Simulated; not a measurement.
CH7AlOSi, SMILES `[AlH2][O]C[SiH3]`. Charge 0, multiplicity 1.

```json
{"atom": "Al1", "x (Å)": "-0.783", "y (Å)": "-1.261", "z (Å)": "1.811"}
{"atom": "O2", "x (Å)": "-0.834", "y (Å)": "-0.022", "z (Å)": "0.662"}
{"atom": "C3", "x (Å)": "0.133", "y (Å)": "0.855", "z (Å)": "0.137"}
{"atom": "Si4", "x (Å)": "0.476", "y (Å)": "0.420", "z (Å)": "-1.672"}
{"atom": "H5", "x (Å)": "0.587", "y (Å)": "-1.541", "z (Å)": "2.556"}
{"atom": "H6", "x (Å)": "-2.133", "y (Å)": "-2.040", "z (Å)": "2.050"}
{"atom": "H7", "x (Å)": "-0.234", "y (Å)": "1.886", "z (Å)": "0.205"}
{"atom": "H8", "x (Å)": "1.074", "y (Å)": "0.823", "z (Å)": "0.706"}
{"atom": "H9", "x (Å)": "1.514", "y (Å)": "1.328", "z (Å)": "-2.235"}
{"atom": "H10", "x (Å)": "0.967", "y (Å)": "-0.984", "z (Å)": "-1.744"}
{"atom": "H11", "x (Å)": "-0.767", "y (Å)": "0.536", "z (Å)": "-2.476"}
```

Question: List the harmonic frequencies (cm⁻¹, unscaled) at PBE0-D4/def2-TZVP. (Best estimate.)

Answer: the program gave: 45, 119, 155, 184, 258, 498, 534, 568, 607, 721, 747, 787, 863, 917, 936, 948, 1172, 1262, 1300, 1469, 1929, 1966, 2211, 2217, 2235, 2992, 3046.

Question: Is this a minimum?

Answer: Yes, all 27 modes are real.

Question: Give the ideal-gas thermochemistry at 298.15 K and 1 bar (rigid rotor, harmonic oscillator; point group C1, symmetry number 1).

Answer: Zero-point energy 183.6 kJ/mol; H(298) − E = 205.4 kJ/mol; entropy 352.2 J/(mol·K), of which translation 165.0, rotation 110.6, vibration 76.6; G(298) − E = 100.4 kJ/mol. Modes under 100 cm⁻¹ are hindered rotations or soft bends, so the harmonic entropy is rough.

Question: And at 400, 500, 600, 800 and 1000 K?

Answer: 
| T (K) | H − E (kJ/mol) | S (J/mol/K) | G − E (kJ/mol) |
| --- | --- | --- | --- |
| 400 | 218.0 | 388.3 | 62.6 |
| 500 | 232.4 | 420.4 | 22.2 |
| 600 | 248.5 | 449.7 | -21.3 |
| 800 | 284.5 | 501.4 | -116.6 |
| 1000 | 324.4 | 545.8 | -221.4 |

Question: Rotational constants (cm⁻¹)?

Answer: 0.4618, 0.05954, 0.05716.

Wall-clock times of runs on this molecule (11 atoms): PBE0-D4/def2-TZVP relaxation, 51 s; PBE0-D4/def2-TZVP vibrational analysis, 3.6 min. They ran on 2 threads of Arm Neoverse V1. The hosts were shared with other jobs. The program was a development build.
